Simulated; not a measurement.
Consider the formal exchange of groups at the Si–Cl bond: `B[SiH](C)Cl` + `C#CCCF` → `B[SiH](C)C#C` + `FCCCl`.

Program: an electronic-structure code. Geometries: PBE0-D4/def2-TZVP. ΔE: electronic, gas phase. CCSD(T)/CBS adds triple-zeta CCSD(T) − MP2 to the extrapolated MP2 energy (def2 sets, frozen cores). This one scheme is used for every species. Functionals use def2-TZVPP. B3LYP here is the variant with VWN-RPA as its local correlation; programs differ in this. Each species was taken in one conformer, which may not be the lowest.

Q: Is it downhill or uphill in electronic energy at CCSD(T)/CBS, and by how much? (An estimate is asked.)

A: The calculation gave: Uphill: ΔE = +100.2 kJ/mol.

Q: What do these levels give: B3LYP-D4, B3LYP, CCSD/def2-TZVPP, SCS-MP2/def2-QZVPP, MP2/CBS(def2), CCSD/CBS(def2)? (An estimate is asked.)

A: Computed: B3LYP-D4 103.3, B3LYP 102.3, CCSD/def2-TZVPP 100.5, SCS-MP2/def2-QZVPP 100.6, MP2/CBS(def2) 105.4, CCSD/CBS(def2) 102.1 kJ/mol.

Largest T1 diagnostic among the species: 0.012.

From PBE to PBE0 (25 % exact exchange), in def2-TZVPP and without D4, ΔE moves by +3.2 kJ/mol.

Wall-clock times of runs on species here (8 to 12 atoms): PBE0-D4/def2-TZVPP single point (4 runs), 2.1 to 4.1 s each; PBE0-D4/def2-TZVP vibrational analysis (2 runs), 1.8 to 2.7 min each. They ran on 2 to 4 threads of various AMD EPYC and Arm Neoverse processors (where recorded). Some hosts were shared, so the times are rough. The program was a development build.
